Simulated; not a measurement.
Numerical settings for the francium ion Fr2+, [Hg] 6p5. Method: Dirac Kohn-Sham, PBE, spin-unpolarised, spherical densities, point nucleus; open shells fill j = l - 1/2 first; computed with a radial shooting solver on a logarithmic mesh with Libxc functionals. The defaults (mesh step 0.008 in ln r, mesh end at 40 bohr or more with all orbitals vanishing there, Anderson mixing 0.5 over 9 steps, residual threshold near 1e-9 with the energy settled to 1e-9 hartree or 1e-11 of itself, here a cap of 53 iterations) give E = -24327.845 hartree and 6p3/2 at -25.297 eV in 15 iterations. Times are rough (one thread of a shared host). Changes against that run (0 stands for a change within the tolerance of the run):

setting                     iterations  converged  E (mhartree)  e(6p3/2) (meV)  CPU (s)
mesh step in ln r 0.08               2         no      diverged               -     0.05
mesh step in ln r 0.012             15        yes             0               0     0.13
mesh step in ln r 0.005             15        yes             0               0     0.28
mesh end (bohr) 20                  15        yes             0               0     0.18
mesh end (bohr) 8                   15        yes       +0.0274            +1.4     0.17
residual threshold 0.001             8        yes     +0.000814           -3.21     0.13
residual threshold 1e-13            22        yes             0               0     0.22
mixing 0.2                          15        yes             0               0     0.19
linear mixing, mixing 0.05          53         no         +2.89            -509     0.61
linear mixing, mixing 0.2           53         no             0         -0.0352     0.51
mixing history 2                    22        yes             0               0     0.23
iteration cap 2                      2         no     +4.05e+03       -1.29e+04     0.04

No run marked as converged misses the energy by more than 1 mhartree. A mesh that ends early acts as a hard wall.

Hardware for the timed runs behind this: one thread of Arm Neoverse V2. The machines were shared with other jobs.
